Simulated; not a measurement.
# Worked example: C2H6FIn + SiH2(OH)(SiH3) → C2H7InO + SiH2(SiH3)F

Species: C2H6FIn `C[CH2][InH][F]`, singlet; SiH2(OH)(SiH3) (disilanol), singlet; C2H7InO `C[CH2][InH][OH]`, singlet; SiH2(SiH3)F, singlet. The partners trade F for OH: In–F and Si–OH bonds give way to In–OH and Si–F.

Shapes, held fixed at every level: PBE0-D4/def2-TZVP. Flexible molecules stand in one conformer, not always the lowest. Programs: an electronic-structure code. The zero-point and thermal change to 298 K, harmonic and unscaled (PBE0-D4/def2-TZVP), is -0.3 kJ/mol.

At CCSD(T)/def2-TZVPP; 1 Eh = 2625.50 kJ/mol:

```
       species  energy (Eh)
       C2H6FIn  -368.918688
SiH2(OH)(SiH3)  -656.874902
       C2H7InO  -344.896165
   SiH2(SiH3)F  -680.898264
```

Question: Work out ΔH(298 K) of the reaction at this level.

Answer: 
1. Products less reactants: (-344.896165) + (-680.898264) − [(-368.918688) + (-656.874902)] = -0.000839 Eh = -2.2 kJ/mol.
2. With the thermal change: -2.2 + (-0.3) = -2.5 kJ/mol.

Other levels give -3.5 (MP2/def2-TZVPP) to +10.8 kJ/mol (HF/def2-SVP). No measured value is set beside it here. For atoms past krypton def2 sets carry core potentials with scalar relativity. Correlated rows may include outer-core shells of In, which these sets cover unevenly.

Time and hardware: 20 timed runs behind this (inputs of 8 to 11 atoms) needed 1.1 s to 5.8 min of wall time each (median 4.3 s), on 2 to 4 threads of AMD EPYC 7R13 or Intel Xeon Platinum 8559C (where recorded), plus one NVIDIA H100 GPU for one of the runs. Some hosts and some GPUs were shared, so the times are rough. The program was a development build.
